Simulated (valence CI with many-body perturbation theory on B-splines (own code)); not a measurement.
Es26+: one-electron terms

Method: configuration interaction combined with many-body perturbation theory (CI+MBPT): five valence electrons over a frozen Dirac-Fock core [Xe] 4f14, radial functions for each j: 7 s, 7 p, 8 d, 6 f, 4 g, 1 h, with the one-electron correlation potential Σ1 (screened to all orders), the two-electron term Σ2, the three-electron term Σ3, Breit, model QED; selected single and double excitations, second order for the rest (own B-spline code, finite nucleus).

No measured spectrum was set against this ion. As an estimate, large intervals hold to a few tenths of a per cent, small ones and those within an open d or f shell to about a per cent. Only levels of the ground parity were solved; by the run's estimate the other parity begins above the list, which can be wrong where configurations are misplaced.

These are the spectroscopic orbitals of the CI (the correlating ones are not listed), shaped by the core and the other valence electrons. h is the expectation value of the core's Dirac-Fock operator, without the valence repulsion; Σ1 is computed up to l = 3 at one energy for each symmetry, that of its lowest orbital but kept below the first core excitation, so for empty shells it is not the orbital's own correlation shift; Breit and QED include the response of the core.

```csv
Orbital,h (hartree),Σ1 (cm⁻¹),Breit (cm⁻¹),QED (cm⁻¹),⟨r⟩ (bohr)
6s1/2,-25.337,-14557,3688,3056,0.9825
7s1/2,-16.578,-5646,1946,1611,1.505
8s1/2,-11.728,-2937,1130,950,2.139
6p1/2,-23.894,-13628,5535,354,1.017
7p1/2,-15.795,-5637,3003,195,1.554
8p1/2,-11.253,-3006,1753,118,2.205
6p3/2,-22.192,-9847,2459,466,1.103
7p3/2,-14.883,-4422,1393,266,1.654
8p3/2,-10.703,-2445,990,163,2.322
5d3/2,-32.848,-19601,4759,-657,0.6646
6d3/2,-19.938,-8657,2081,-209,1.162
7d3/2,-13.618,-4283,1148,-111,1.754
5d5/2,-32.15,-18040,2677,-323,0.6819
6d5/2,-19.617,-8536,1258,-78.0,1.183
7d5/2,-13.439,-4260,724,-39.6,1.779
5f5/2,-26.275,-32851,660,-524,0.7420
6f5/2,-16.896,-9390,422,-205,1.294
5f7/2,-26.107,-28679,-213,-404,0.7492
6f7/2,-16.809,-8896,17.9,-153,1.302
5g7/2,-20.695,,-460,-229,0.8325
5g9/2,-20.681,,-727,-206,0.8342
```

Among the shells of the start configuration 5d5, Σ1 is largest in size for 5d3/2, where it is 0.27 % of h.

Lowest root of each symmetry, sizes in configuration state functions:

| J | Parity | Roots | Reference | Variational | Second order | Change by selected CI (cm⁻¹) | Change by second order (cm⁻¹) |
| --- | --- | --- | --- | --- | --- | --- | --- |
| 1/2 | even | 4 | 13 | 21785 | 402515 | -21403 | -26 |
| 3/2 | even | 7 | 19 | 25914 | 767176 | -19480 | -61 |
| 5/2 | even | 10 | 24 | 27009 | 1300161 | -18768 | -91 |
| 7/2 | even | 7 | 20 | 24563 | 1183690 | -18688 | -157 |
| 9/2 | even | 5 | 14 | 24548 | 1165972 | -19172 | -157 |
| 11/2 | even | 3 | 7 | 25672 | 1086532 | -17701 | -58 |
| 13/2 | even | 1 | 3 | 18699 | 628365 | -16981 | -39 |

Time and hardware: the run behind this took 5.9 min of wall time on one thread of Arm Neoverse V1. The host was shared with other jobs.
